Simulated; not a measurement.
def2 core potentials replace the inner electrons of Te.

**C$_{4}$H$_{10}$OTe, SMILES `C(CC)C[Te]O` (charge 0, multiplicity 1)**

Computed with CAM-B3LYP-D3(BJ)/def2-TZVP // B3LYP-D3(BJ)/def2-SVP.

| Item | Value |
|---|---|
| HOMO | -7.27 eV |
| dipole moment | 0.468 e·Å |
| LUMO | -0.57 eV |
| HOMO–LUMO gap | 6.70 eV |
| total energy | -501.6635 Ha |
| cost | about 30 core-seconds (a rough figure) |

```xyz
16

C     -1.9726     1.1168    -0.5574
C     -1.1979    -0.1981    -0.4812
C      0.1196    -0.0682     0.2911
C      0.9027    -1.3722     0.3556
Te     2.8555    -1.1292     1.3055
O      3.3691     0.4802     0.1875
H     -2.9108     1.0021    -1.1227
H     -1.3759     1.9001    -1.0536
H     -2.2313     1.4866     0.4487
H     -0.9846    -0.5641    -1.5013
H     -1.8246    -0.9739    -0.0056
H      0.7518     0.6970    -0.1913
H     -0.0836     0.2935     1.3145
H      0.3878    -2.1430     0.9529
H      1.0873    -1.7840    -0.6471
H      3.1074     1.2563     0.7043
```
